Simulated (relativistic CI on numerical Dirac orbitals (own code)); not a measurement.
# Forbidden lines of At¹⁶⁺

These numbers are calculated, not measured: Dirac-Coulomb-Breit CI, separate exchange-only KLI orbitals for each configuration, a model potential for QED, unscaled Slater integrals (own radial code, finite nucleus).

CI space (outside the closed core [Kr] 4d10): 4f14.5s2.5p6.5d, 4f14.5s2.5p6.5f, 4f14.5s2.5p5.5d2, 4f14.5s2.5p6.6s, 4f14.5s2.5p6.5g, 4f14.5s.5p6.5d2, 4f14.5s2.5p6.6p, 4f14.5s2.5p5.5d.5f, 4f14.5s2.5p6.6d, 4f14.5s2.5p5.5d.5g, 4f14.5s.5p6.5d.5f, 4f14.5s2.5p5.5d.6s, 4f14.5s2.5p6.7s, 4f14.5s2.5p6.6f, 4f14.5s2.5p6.7p, 4f14.5s2.5p5.5d.6p, 4f13.5s2.5p6.5d2, 4f14.5s.5p6.5d.5g, 4f14.5s2.5p6.7d, 4f14.5s2.5p6.8s, 4f14.5s2.5p6.8p, 4f14.5p6.5d3, 4f14.5p5.5d4. Double excitations out of closed p, d and f shells are left out; levels of such configurations are missing from the list, as are those of other unlisted configurations, and high levels can miss mixing partners. These lack a partner that the ground configuration has and come out too high: 4f14.5s2.5p5.5d.5f, 4f14.5s2.5p5.5d.5g, 4f14.5s2.5p5.5d.6s, 4f14.5s2.5p5.5d.6p, 4f13.5s2.5p6.5d2.

```csv
λ vac (Å),Lower,Upper,Type,A (s⁻¹),log gf
100.46,4f14.5s2.5p5.5d2 4G°_9/2 [11],4f13.5s2.5p6.5d2 4H°_9/2 [256],E2,9.55e+04,-5.84
100.87,4f14.5s2.5p5.5d2 4G°_9/2 [11],4f13.5s2.5p6.5d2 4I°_11/2 [253],E2,9.29e+04,-5.77
102.56,4f14.5s2.5p5.5d2 4G°_7/2 [7],4f13.5s2.5p6.5d2 4I°_9/2 [223],E2,1.03e+05,-5.79
103.22,4f14.5s2.5p5.5d2 4D°_7/2 [10],4f13.5s2.5p6.5d2 4F°_9/2 [238],E2,9.56e+04,-5.82
103.84,4f14.5s2.5p5.5d2 4G°_11/2 [14],4f13.5s2.5p6.5d2 2H°_11/2 [244],E2,9.27e+04,-5.75
104.39,4f14.5s2.5p5.5d2 4P°_5/2 [13],4f13.5s2.5p6.5d2 4F°_9/2 [238],E2,8.24e+04,-5.87
104.57,4f14.5s2.5p5.5d2 4D°_7/2 [10],4f13.5s2.5p6.5d2 4G°_11/2 [233],E2,2.09e+05,-5.39
105.00,4f14.5s2.5p5.5d2 4G°_11/2 [14],4f13.5s2.5p6.5d2 4H°_13/2 [235],E2,3.10e+05,-5.14
105.52,4f14.5s2.5p5.5d2 4D°_5/2 [8],4f13.5s2.5p6.5d2 4F°_9/2 [212],E2,3.29e+05,-5.26
105.98,4f14.5s2.5p5.5d2 4D°_7/2 [10],4f13.5s2.5p6.5d2 4H°_11/2 [221],E2,2.36e+05,-5.32
106.03,4f14.5s2.5p5.5d2 4P°_5/2 [13],4f13.5s2.5p6.5d2 2H°_9/2 [232],E2,1.31e+05,-5.66
106.05,4f14.5s2.5p5.5d2 4G°_9/2 [11],4f13.5s2.5p6.5d2 4H°_11/2 [221],E2,2.65e+05,-5.27
106.42,4f14.5s2.5p5.5d2 2F°_7/2 [17],4f13.5s2.5p6.5d2 2H°_11/2 [244],E2,3.13e+05,-5.20
106.47,4f14.5s2.5p5.5d2 2H°_11/2 [21],4f13.5s2.5p6.5d2 4I°_15/2 [250],E2,5.12e+05,-4.86
106.52,4f14.5s2.5p5.5d2 4G°_9/2 [11],4f13.5s2.5p6.5d2 4I°_13/2 [216],E2,5.64e+05,-4.87
106.59,4f14.5s2.5p5.5d2 4G°_11/2 [14],4f13.5s2.5p6.5d2 2K°_15/2 [229],E2,5.19e+05,-4.85
106.61,4f14.5s2.5p5.5d2 4F°_5/2 [5],4f13.5s2.5p6.5d2 4H°_9/2 [191],E2,4.20e+05,-5.15
106.70,4f14.5s2.5p5.5d2 4P°_5/2 [13],4f13.5s2.5p6.5d2 4I°_9/2 [223],E2,8.41e+04,-5.84
106.72,4f14.5s2.5p5.5d2 2F°_7/2 [17],4f13.5s2.5p6.5d2 2G°_9/2 [241],E2,2.18e+05,-5.43
106.82,4f14.5s2.5p5.5d2 4D°_7/2 [10],4f13.5s2.5p6.5d2 4F°_9/2 [212],E2,2.25e+05,-5.41
106.97,4f14.5s2.5p5.5d2 2D°_5/2 [18],4f13.5s2.5p6.5d2 2G°_9/2 [241],E2,1.89e+05,-5.49
107.01,4f14.5s2.5p5.5d2 2G°_7/2 [15],4f13.5s2.5p6.5d2 4G°_11/2 [233],E2,1.53e+05,-5.50
107.27,4f14.5s2.5p5.5d2 2G°_7/2 [15],4f13.5s2.5p6.5d2 2H°_9/2 [232],E2,1.96e+05,-5.47
107.42,4f14.5s2.5p5.5d2 2G°_9/2 [20],4f13.5s2.5p6.5d2 2H°_11/2 [244],E2,2.81e+05,-5.23
107.58,4f14.5s2.5p5.5d2 2D°_5/2 [18],4f13.5s2.5p6.5d2 4F°_9/2 [238],E2,2.68e+05,-5.33
107.65,4f14.5s2.5p5.5d2 4G°_7/2 [7],4f13.5s2.5p6.5d2 4H°_9/2 [191],E2,2.35e+05,-5.39
107.67,4f14.5s2.5p5.5d2 2D°_3/2 [19],4f13.5s2.5p6.5d2 4D°_7/2 [242],E2,4.58e+05,-5.20
107.73,4f14.5s2.5p5.5d2 2G°_9/2 [20],4f13.5s2.5p6.5d2 2G°_9/2 [241],E2,1.55e+05,-5.57
107.88,4f14.5s2.5p5.5d2 4G°_7/2 [7],4f13.5s2.5p6.5d2 2I°_11/2 [189],E2,5.82e+05,-4.91
108.49,4f14.5s2.5p5.5d2 2G°_7/2 [15],4f13.5s2.5p6.5d2 4H°_11/2 [221],E2,1.32e+05,-5.55
108.66,4f14.5s2.5p5.5d2 2G°_9/2 [20],4f13.5s2.5p6.5d2 4H°_13/2 [235],E2,3.34e+05,-5.08
108.79,4f14.5s2.5p5.5d2 2F°_7/2 [17],4f13.5s2.5p6.5d2 4G°_11/2 [233],E2,1.25e+05,-5.57
109.84,4f14.5s2.5p5.5d2 2G°_9/2 [20],4f13.5s2.5p6.5d2 4G°_11/2 [233],E2,1.24e+05,-5.57
156.04,4f14.5s2.5p5.5d2 4D°_5/2 [8],4f14.5s2.5p5.5d.6s 4F°_9/2 [62],E2,5.74e+05,-4.68
158.91,4f14.5s2.5p5.5d2 4D°_7/2 [10],4f14.5s2.5p5.5d.6s 4F°_9/2 [62],E2,1.01e+06,-4.42
159.06,4f14.5s2.5p5.5d2 4G°_9/2 [11],4f14.5s2.5p5.5d.6s 4F°_9/2 [62],E2,1.07e+06,-4.39
161.70,4f14.5s2.5p5.5d2 4P°_5/2 [13],4f14.5s2.5p5.5d.6s 4F°_9/2 [62],E2,3.16e+05,-4.91
161.90,4f14.5s2.5p6.5d 2D_3/2 [1],4f14.5s2.5p6.6s 2S_1/2 [6],E2,3.22e+06,-4.60
162.47,4f14.5s2.5p5.5d2 4G°_11/2 [14],4f14.5s2.5p5.5d.6s 4F°_9/2 [62],E2,1.79e+06,-4.15
171.40,4f14.5s2.5p5.5d2 2G°_9/2 [20],4f14.5s2.5p5.5d.6s 4F°_9/2 [62],E2,1.55e+05,-5.16
173.14,4f14.5s2.5p5.5d2 2H°_11/2 [21],4f14.5s2.5p5.5d.6s 4F°_9/2 [62],E2,9.05e+05,-4.39
174.89,4f14.5s2.5p6.5d 2D_5/2 [2],4f14.5s2.5p6.6s 2S_1/2 [6],E2,3.75e+06,-4.46
175.87,4f14.5s2.5p5.5d2 2F°_7/2 [23],4f14.5s2.5p5.5d.6s 4F°_9/2 [62],E2,1.79e+05,-5.08
328.48,4f14.5s2.5p5.5d2 2H°_11/2 [21],4f14.5s2.5p5.5d2 2G°_9/2 [46],M1,2.46e+05,-4.40
338.10,4f14.5s2.5p5.5d2 4G°_11/2 [14],4f14.5s2.5p5.5d2 2G°_9/2 [42],M1,2.35e+05,-4.39
```

Terms are leading LS components. Brackets give the number of a level in order of energy, since labels repeat. The list gives strong lines, with weight on those to low levels, among the lowest 400 of 761 levels, so that lines to higher ones, which can be the strongest, are missing. Levels whose partners in the same complex of configurations lie outside the list can be far off, and so can their lines. Rates are taken at the computed energies, electric ones in the length gauge.

At this charge energies of transitions that change n are usually good to better than 1 %, and those within a shell (Δn = 0) to a few per cent.

LS names give the leading component of a level, which can be under half, so a name can repeat, a term be missing and a line seem to break the LS rules.

Timing: the calculation behind this took 2.7 s on one thread of Arm Neoverse V1. The host was shared with other jobs.
